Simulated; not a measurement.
Reactions of CH8FNSi2 (`C[SiH](F)[SiH2]N`).

Gas-phase electronic energies from the program, PBE0-D4/def2-TZVP geometries. CCSD(T)/CBS adds triple-zeta CCSD(T) − MP2 to the extrapolated MP2 energy (def2 sets, frozen cores). This one scheme is used for every species. One conformer a species, not always the lowest.

Task: Order these by ΔE at CCSD(T)/CBS, lowest first. (Best estimate.)
A. `C[SiH](F)[SiH2]N` + BH₃ → `B[SiH](F)[SiH2]N` + CH₄
B. `C[SiH](F)[SiH2]N` → `C[SiH2]N` + `F[SiH]`
C. `C[SiH](F)[SiH2]N` + NH₃ → `C[SiH](N)[SiH2]N` + H–F

Result: A (+13.8 kJ/mol), C (+83.7 kJ/mol), B (+193.0 kJ/mol).

Largest T1 diagnostic: 0.015, for `F[SiH]`.

Wall-clock times of runs on species here: PBE0-D4/def2-TZVP vibrational analysis (7 runs), 1.2 s to 3.1 min each. They ran on 2 to 4 threads of AMD EPYC 7R13 (where recorded). Some shared hosts; development build.
